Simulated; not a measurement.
Program: an electronic-structure code.

Input file:

```yaml
crystal:
  periodic: [false, false, false]
  atoms:
    - { symbol: Sn, position_ang: [-0.038439, 0.034789, -0.02866] }
    - { symbol: Cl, position_ang: [-0.113275, -0.137584, 2.361725] }
    - { symbol: O, position_ang: [1.806794, -0.262816, -0.634565] }
    - { symbol: H, position_ang: [1.889112, -1.185277, -0.911919] }
    - { symbol: H, position_ang: [-0.85115, 1.385988, -0.636391] }
    - { symbol: O, position_ang: [-0.97541, -1.62269, -0.564187] }
    - { symbol: H, position_ang: [-1.154085, -2.199869, 0.188] }
    - { symbol: F, position_ang: [1.224863, 2.103289, 1.093753] }
    - { symbol: H, position_ang: [1.079591, 1.666871, 1.909646] }
magnetization:
  spin_polarized: true
  initial_magnetization: 1
basis:
  gaussian: { orbitals: def2-SVP }
hamiltonian:
  xc: pbe0
neb:
  order_check: false
  images: 3
  f_tol: 0.05
  max_iterations: 8
  climbing: false
  final_atoms:
    - { symbol: Sn, position_ang: [0.33698643, 0.22760253, -0.45037862] }
    - { symbol: Cl, position_ang: [-0.99904879, 0.42169737, 2.84561335] }
    - { symbol: O, position_ang: [1.70086122, -0.18725102, -1.78763322] }
    - { symbol: H, position_ang: [2.16769965, -1.00632491, -1.57925134] }
    - { symbol: H, position_ang: [-0.68673754, 1.46044944, -0.99307821] }
    - { symbol: O, position_ang: [-0.35227101, -1.48569062, 0.1995454] }
    - { symbol: H, position_ang: [-0.77200963, -1.36217365, 1.06553098] }
    - { symbol: F, position_ang: [1.29663861, 0.95168027, 1.1227026] }
    - { symbol: H, position_ang: [0.17588206, 0.76271158, 2.35435106] }
  initial_path:
    images:
      - { positions_ang: [[-0.038439, 0.034789, -0.02866], [-0.113275, -0.137584, 2.361725], [1.806794, -0.262816, -0.634565], [1.889112, -1.185277, -0.911919], [-0.85115, 1.385988, -0.636391], [-0.97541, -1.62269, -0.564187], [-1.154085, -2.199869, 0.188], [1.224863, 2.103289, 1.093753], [1.079591, 1.666871, 1.909646]] }
      - { positions_ang: [[-0.02118148, 0.01621782, -0.01236646], [-0.04012767, -0.04912742, 2.56254501], [1.82111095, -0.14421392, -0.65387248], [2.01626603, -1.08345475, -0.84570251], [-0.83611408, 1.40021344, -0.61122154], [-0.9612192, -1.61369127, -0.58813122], [-1.27430215, -2.12756752, 0.18063952], [1.19008224, 1.90953799, 0.87027317], [0.97348636, 1.47478662, 1.87523851]] }
      - { positions_ang: [[-0.00392397, -0.00235337, 0.00392708], [0.03301966, 0.03932917, 2.76336502], [1.8354279, -0.02561184, -0.67317996], [2.14342005, -0.9816325, -0.77948603], [-0.82107816, 1.41443889, -0.58605207], [-0.94702839, -1.60469254, -0.61207545], [-1.39451931, -2.05526604, 0.17327904], [1.15530148, 1.71578699, 0.64679334], [0.86738173, 1.28270224, 1.84083102]] }
      - { positions_ang: [[0.16653123, 0.11262458, -0.22322577], [-0.48301456, 0.23051327, 2.80448918], [1.76814456, -0.10643143, -1.23040659], [2.15555985, -0.9939787, -1.17936869], [-0.75390785, 1.43744416, -0.78956514], [-0.6496497, -1.54519158, -0.20626502], [-1.08326447, -1.70871984, 0.61940501], [1.22597004, 1.33373363, 0.88474797], [0.52163189, 1.02270691, 2.09759104]] }
      - { positions_ang: [[0.33698643, 0.22760253, -0.45037862], [-0.99904879, 0.42169737, 2.84561335], [1.70086122, -0.18725102, -1.78763322], [2.16769965, -1.00632491, -1.57925134], [-0.68673754, 1.46044944, -0.99307821], [-0.35227101, -1.48569062, 0.1995454], [-0.77200963, -1.36217365, 1.06553098], [1.29663861, 0.95168027, 1.1227026], [0.17588206, 0.76271158, 2.35435106]] }
```

Run as:

```bash
$ dft run input.yaml --threads 2 --pin off --max-ram 3072MiB --backend cpu --events-out ev --progress --plain --runs-dir out
```

Q: What does the program answer?

A: The program refused the input.

```
Error: a molecule whose nuclei and cores have a total charge of 68 cannot have a net charge of 0 together with 1 unpaired electrons
```

Cost: the PBE0/def2-SVP path search behind this (9 atoms in its input) lasted 0.03 s of wall time on 2 threads of Intel Xeon Platinum 8488C (Sapphire Rapids), with a peak memory of 0.051 GiB. The host was shared with other jobs. The program was a development build.
